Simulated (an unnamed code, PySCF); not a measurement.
Species: BiCl, charge 0, multiplicity 3. 
Geometry from a B3LYP-D3(BJ)/def2-TZVP (unnamed code) optimisation:
```
Bi
Cl 1 2.4614
```
Charge 0, spin multiplicity 3.

Dipole moments at this geometry, in debye (magnitudes).

| level | program | dipole (D) |
|---|---|---|
| HF/def2-TZVPD | PySCF | 3.61 |
| SVWN5/def2-TZVPD | unnamed code | 2.68 |
| PBE/def2-TZVPD | unnamed code | 2.79 |
| BP86/def2-TZVPD | PySCF | 2.76 |
| TPSS/def2-TZVPD | PySCF | 2.88 |
| r2SCAN/def2-TZVPD | unnamed code | 2.97 |
| B97M-V/def2-TZVPD | unnamed code | 3.06 |
| B3LYP/def2-TZVPD | unnamed code | 3.02 |
| TPSSh/def2-TZVPD | PySCF | 2.99 |
| r2SCANh/def2-TZVPD | unnamed code | 3.05 |
| PW6B95/def2-TZVPD | PySCF | 3.12 |
| CAM-B3LYP/def2-TZVPD | unnamed code | 3.23 |
| wB97M-V/def2-TZVPD | unnamed code | 3.24 |
| CCSD(T)/def2-SVPD | unnamed code | 3.26 |
